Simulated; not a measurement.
Consider the silylene formation by 1,1-elimination: `C[SiH](N)[SiH2]O` → `C[SiH2]N` + `O[SiH]`.

Gas-phase electronic energies from the program, PBE0-D4/def2-TZVP geometries. CCSD(T)/CBS is the MP2 limit (def2-TZVPP, def2-QZVPP) plus CCSD(T) − MP2 in def2-TZVPP, frozen cores. This one scheme is used for every species. Each species was taken in one conformer, which may not be the lowest.

```json
{"species": "`C[SiH](N)[SiH2]O`", "CCSD(T)/CBS(def2) energy (Eh)": "-751.58593"}
{"species": "`C[SiH2]N`", "CCSD(T)/CBS(def2) energy (Eh)": "-386.08232"}
{"species": "`O[SiH]`", "CCSD(T)/CBS(def2) energy (Eh)": "-365.43832"}
```

Work out ΔE.

ΔE = (-386.08232) + (-365.43832) − (-751.58593) = 0.06529 Eh = +41.0 kcal/mol.

Largest T1 diagnostic among the species: 0.016.

From BLYP to BHLYP (50 % exact exchange), in def2-TZVPP and without D4, ΔE moves by +6.4 kcal/mol. Leaving LDA and LC-ωPBE aside and taking each functional with its dispersion term where it has one, the values, not all of them listed here, spread over 8.7 kcal/mol, from BLYP-D4 to r2SCAN0-D4. LDA lies +8.2 kcal/mol from PBE without D4.

Wall times of runs on species here (4 to 14 atoms): LC-wPBE/def2-TZVPP single point (2 runs), 0.4 to 2.9 s each on 4 threads; PBE0-D4/def2-TZVP vibrational analysis (3 runs), 6 s to 2.8 min each on 2 to 4 threads. They ran on Arm Neoverse V2 or Intel Xeon Platinum 8488C (where recorded). Some hosts were shared with other jobs. The program was a development build.
